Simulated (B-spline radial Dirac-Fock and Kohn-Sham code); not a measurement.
X-ray scattering factor of Th

System: neutral thorium, [Rn] 6d4 (an excited configuration).

Input of the calculation (task.json; shells as n, l, electrons):

```json
{"items": [{
  "Z": 90,
  "q": 0,
  "cfg": [[1, 0, 2], [2, 0, 2], [2, 1, 6], [3, 0, 2], [3, 1, 6], [3, 2, 10], [4, 0, 2], [4, 1, 6], [4, 2, 10], [4, 3, 14], [5, 0, 2], [5, 1, 6], [5, 2, 10], [6, 0, 2], [6, 1, 6], [6, 2, 4]],
  "A": 232,
  "rrms": 5.7848,
  "do": ["scatter"],
  "s": [0.0, 0.05, 0.1, 0.15, 0.2, 0.25, 0.3, 0.35, 0.4, 0.45, 0.5, 0.6, 0.7, 0.8, 0.9, 1.0, 1.1, 1.2, 1.4, 1.6, 1.8, 2.0, 2.5, 3.0, 3.5, 4.0, 5.0, 6.0],
  "pz": [0, 0.1, 0.2, 0.3, 0.4, 0.5, 0.6, 0.8, 1.0, 1.2, 1.4, 1.6, 1.8, 2.0, 2.5, 3.0, 4.0, 5.0, 7.0, 10.0, 15.0, 20.0, 30.0, 40.0, 60.0, 100.0],
  "hv_scatter": [5000, 8047.8, 20000, 30000, 50000, 100000, 200000, 1000000]
}]}
```

Command: `python xray_run.py task.json out`

These are calculated numbers from an atomic code on a B-spline grid; the model is Dirac-Fock orbitals of the configuration average with a finite nucleus. f₀ is the Fourier transform of the spherical electron density, S the Waller-Hartree incoherent function, and s = sin θ/λ. The electron scattering factor follows from the Mott-Bethe formula f_e = 0.023934 Å⁻¹·(Z − f₀)/s².

```csv
s (Å⁻¹),f₀,S,f_e (Å)
0,90.000,0.000,–
0.05,88.190,2.211,17.329
0.1,84.090,5.833,14.145
0.15,79.439,9.045,11.235
0.2,74.913,12.119,9.027
0.25,70.705,15.123,7.389
0.3,66.862,17.976,6.153
0.35,63.358,20.580,5.205
0.4,60.142,22.901,4.466
0.45,57.154,24.989,3.882
0.5,54.354,26.930,3.413
0.6,49.232,30.608,2.710
0.7,44.713,34.097,2.212
0.8,40.781,37.352,1.841
0.9,37.377,40.335,1.555
1,34.405,43.022,1.331
1.1,31.768,45.410,1.152
1.2,29.390,47.530,1.007
1.4,25.249,51.196,0.791
1.6,21.848,54.401,0.637
1.8,19.168,57.322,0.523
2,17.145,60.020,0.436
2.5,14.016,65.861,0.291
3,11.982,70.325,0.207
3.5,10.127,73.572,0.156
4,8.444,76.000,0.122
5,6.114,79.491,0.080
6,4.980,81.919,0.057
```

f₀ starts at the number of electrons, 90, and has fallen to half at s ≈ 0.69 Å⁻¹. The sum of ⟨r²⟩ over the electrons is 107.2 bohr². It fixes the forward electron scattering factor, f_e(0) = (a₀/3)Σ⟨r²⟩ = 18.910 Å.
